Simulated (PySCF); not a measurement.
The aim was a calculation of H$_{2}$ClInS$_{2}$ (SMILES [SH][In]([SH])[Cl]), singlet, at a GFN2-xTB geometry (such geometries of metal compounds can be far from the true shape) (all electrons, no relativity) with CASSCF(2,4)/STO-3G (PySCF).

PySCF was given this input:
```python
from pyscf import gto, scf, mcscf
import numpy

mol = gto.M(
    atom='''
In    0.04129016   -0.00009956    0.00319307
Cl    2.32732412   -0.00561170    0.17997795
S    -1.31590541   -0.26144341    2.00349845
H    -2.45526956   -0.25920646    1.31555152
S    -0.99096402    0.26700579   -2.18189459
H    -2.22254753    0.27048573   -1.67729912
''',
    basis='sto-3g',
    verbose=4,
)

mf = scf.RHF(mol)
mf.kernel()
mc = mcscf.CASSCF(mf, 57, 2)
mc.fix_spin_(ss=0.0)
mc.kernel()
occ = numpy.linalg.eigvalsh(mc.fcisolver.make_rdm1(mc.ci, mc.ncas, mc.nelecas))[::-1]
ss = mc.fcisolver.spin_square(mc.ci, mc.ncas, mc.nelecas)[0]
print('natural occupations', occ.round(4), ' <S^2>', round(ss, 4))
```

Output, abridged:

```
basis = sto-3g
ecp = {}

******** <class 'pyscf.scf.hf.RHF'> ********
method = RHF
initial guess = minao
damping factor = 0
level_shift factor = 0
DIIS = <class 'pyscf.scf.diis.CDIIS'>
diis_start_cycle = 1
diis_space = 8
diis_damp = 0
SCF conv_tol = 1e-09
SCF conv_tol_grad = None
SCF max_cycles = 50
direct_scf = True
direct_scf_tol = 1e-13
Set gradient conv threshold to 3.16228e-05
Initial guess from minao.
init E= -6908.8097600132
  HOMO = -0.502869562659057  LUMO = -0.280492317411816  gap/eV = 6.05119
cycle= 1 E= -6925.06676974674  delta_E= -16.3  |g|= 0.392  |ddm|= 3.14
  HOMO = -0.258507740420082  LUMO = 0.22396153770336  gap/eV = 13.12866
cycle= 2 E= -6925.14414866056  delta_E= -0.0774  |g|= 0.0532  |ddm|= 0.863
  HOMO = -0.263329478696984  LUMO = 0.190505310826317  gap/eV = 12.34947
cycle= 3 E= -6925.14622625477  delta_E= -0.00208  |g|= 0.0109  |ddm|= 0.147
  HOMO = -0.265092508390438  LUMO = 0.192015294710598  gap/eV = 12.43854
cycle= 4 E= -6925.14633782021  delta_E= -0.000112  |g|= 0.00215  |ddm|= 0.0408
  HOMO = -0.264500722327644  LUMO = 0.191495674749518  gap/eV = 12.40829
cycle= 5 E= -6925.14634166371  delta_E= -3.84e-06  |g|= 0.000514  |ddm|= 0.00712
  HOMO = -0.264671893041963  LUMO = 0.191615726330881  gap/eV = 12.41622
cycle= 6 E= -6925.14634193804  delta_E= -2.74e-07  |g|= 8.87e-05  |ddm|= 0.002
  HOMO = -0.264673377701077  LUMO = 0.191621742299028  gap/eV = 12.41642
cycle= 7 E= -6925.14634194804  delta_E= -1e-08  |g|= 1.53e-05  |ddm|= 0.000409
  HOMO = -0.264675106758514  LUMO = 0.191622562561351  gap/eV = 12.41649
cycle= 8 E= -6925.14634194838  delta_E= -3.42e-10  |g|= 3.37e-06  |ddm|= 7.97e-05
  HOMO = -0.264675535237105  LUMO = 0.191622468833816  gap/eV = 12.41650
Extra cycle  E= -6925.14634194839  delta_E= -9.09e-12  |g|= 1.65e-06  |ddm|= 1.2e-05
converged SCF energy = -6925.14634194839
Traceback (most recent call last):
  File "input.py", line 21, in <module>
  File "site-packages/pyscf/mcscf/mc1step.py", line 870, in kernel
  File "site-packages/pyscf/mcscf/casci.py", line 878, in check_sanity
AssertionError
```

Diagnose this run.

The active space reaches past the basis. The run stops with an error: `AssertionError`. Mend: 4 orbitals.
```diff
 mf.kernel()
-mc = mcscf.CASSCF(mf, 57, 2)
+mc = mcscf.CASSCF(mf, 4, 2)
 mc.fix_spin_(ss=0.0)
```
The mended run converges to -6925.15694 Eh.
